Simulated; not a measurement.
Spin states of TiH, started linear. Each multiplicity (2, 4, 6) was relaxed separately, from its own PBE0/def2-TZVP geometry; that of the doublet:

```xyz
2

Ti    -0.0054     0.0016    -0.8783
H      0.0054    -0.0016     0.8783
```

Charge 0. Energies are electronic, without zero-point terms. Only these multiplicities were tried. The multiplicity alone is fixed; the spatial state is the one that the search reached.

Results with frozen-core CCSD(T)/def2-TZVP (unrestricted):

```tsv
state	ΔE (kcal/mol)	<S²> of the reference	point group	bonding	Hessian
doublet	8.1	1.76	C∞v	same bonds	minimum
quartet	0.0	3.76	C∞v	same bonds	minimum
sextet	66.9	8.75	C∞v	separated Ti + H (closest contact Ti···H 5.6 Å)	shallow minimum of a very loose contact (lowest mode 30 cm⁻¹)
```

- doublet: Distances (Å): Ti1–H2 1.774.
- quartet: Distances (Å): Ti1–H2 1.766.
- sextet: Shortest distance (Å): Ti1···H2 5.60.

Frozen core orbitals: 5, fewer than the noble-gas cores hold.
doublet: <S²> of the reference determinant is 1.76 against 0.75 for a pure state, so the energy is that of a mixture of spin states.
quartet: The T1 diagnostic is 0.048, a warning sign for a single-reference method.
sextet: Which piece holds the spin is not read from the run.
sextet: Distances between the pieces and their soft modes are only loosely converged.
